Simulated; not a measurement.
Q: All-electron atom: the californium ion Cf74+ in [Ar] 3d6 (the NIST ground configuration). Method: Dirac Kohn-Sham, exchange-only PBE, spin-unpolarised, spherical densities, finite nucleus; open shells fill j = l - 1/2 first; Fermi nuclear charge, rms radius 5.84 fm (estimated from 0.836 A^(1/3) + 0.57 fm); computed with a radial shooting solver on a logarithmic mesh with Libxc functionals.

Spin-orbit splittings of the eigenvalues, e(l+1/2) - e(l-1/2), with zeta = 2 splitting/(2l+1) and mean radii in bohr:

| shell | occ. | splitting (eV) | zeta (eV) | <r> j=l-1/2 | <r> j=l+1/2 |
|---|---|---|---|---|---|
| 2p | 6 | 5314 | 3543 | 0.04082 | 0.05175 |
| 3p | 6 | ? | ? | 0.1203 | 0.1379 |
| 3d | 6 | 274.5 | 109.8 | 0.1176 | 0.1227 |
| 4p | 0 | 505.3 | 336.9 | 0.2435 | 0.2675 |

Estimate the 3p splitting.

A: 1352 eV (zeta = 901.5 eV).

Time and hardware: the calculation behind this took 0.07 s (wall time) on one thread (processor not recorded).
